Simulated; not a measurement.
Numerical settings for neutral livermorium, [Rn] 5f14 6d10 7s2 7p4. All-electron calculation, scalar-relativistic Kohn-Sham, LDA (Slater exchange, Perdew-Wang correlation), spin-polarised, spherical densities, finite nucleus; open shells are filled with parallel spins first (spin-orbit coupling, left out, can overturn this in heavy ions); Fermi nuclear charge, rms radius 6.12 fm (estimated from 0.836 A^(1/3) + 0.57 fm). Program: a radial shooting solver on a logarithmic mesh with Libxc functionals. The defaults (mesh step 0.008 in ln r, mesh end at 40 bohr or more with all orbitals vanishing there, Anderson mixing 0.5 over 9 steps, residual threshold near 1e-9 with the energy settled to 1e-9 hartree or 1e-11 of itself, here a cap of 96 iterations) give E = -51620.595 hartree and 7p at -4.897 eV in 13 iterations. Run on one thread of a shared host, so times are rough (Arm Neoverse N1): 0.48 s of CPU time, 0.49 s wall, 13 iterations on 2440 mesh points. Changes against that run (0 stands for a change within the tolerance of the run):

setting                    iterations         converged  E (mhartree)  e(7p) (meV)  CPU (s)
mesh step in ln r 0.03             13               yes        +0.073            0     0.15
mesh step in ln r 0.005            13               yes             0            0     0.71
mesh step in ln r 0.12              2                no      diverged            -     0.02
mesh end (bohr) 2                  13  level above zero     +3.11e+04    +1.59e+05     0.37
mesh end (bohr) 20                 13               yes             0            0     0.44
residual threshold 1e-16           96                no             0            0      1.2
residual threshold 0.1             10               yes             0       -0.485     0.39
mixing 0.01                        24               yes             0            0     0.77
linear mixing, mixing 1            96                no     +1.39e+06    +4.91e+03      9.1
linear mixing, mixing 0.5          30               yes             0            0     0.83
mixing history 2                   21               yes             0            0     0.62
iteration cap 2                     2                no     -6.56e+03    -4.44e+03     0.11

Settled on a wrong energy, with an occupied level pushed above zero by the early mesh end: mesh end (bohr) 2 (+31.1 hartree). Apart from these: no run marked as converged misses the energy by more than 1 mhartree. A mesh that ends early acts as a hard wall.
